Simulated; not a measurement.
Results at the PBE0-D4/def2-TZVP geometry: HOMO energy (PBE0/def2-TZVPP) -6.61 eV; HOMO energy (ωB97M-V/def2-TZVPP) -8.89 eV; HOMO–LUMO gap (PBE/def2-TZVPP) 2.89 eV.

Each molecule was computed in one conformer, which needn't be the lowest.

Question: Which molecule gave them?
A. `[CH3][Y]([OH])[OH]`
B. `[CH3][Y]([NH2])[F]`
C. `[OH][Y]([OH])[Cl]`
D. `[NH2][Y]([O][SiH3])[O][SiH3]`

Answer: B. The others give `[NH2][Y]([O][SiH3])[O][SiH3]`: -7.08, -9.44, 3.18; `[CH3][Y]([OH])[OH]`: -6.23, -8.51, 2.74; `[OH][Y]([OH])[Cl]`: -8.25, -10.55, 4.20.

Wall times of runs on species here: PBE0-D4/def2-TZVP vibrational analysis (4 runs), 60 s to 2.8 min each. They ran on 2 to 4 threads of AMD EPYC 7R13 or Arm Neoverse V1 (where recorded), plus one NVIDIA H100 GPU for one of the runs. Some shared hosts and GPUs; development build.
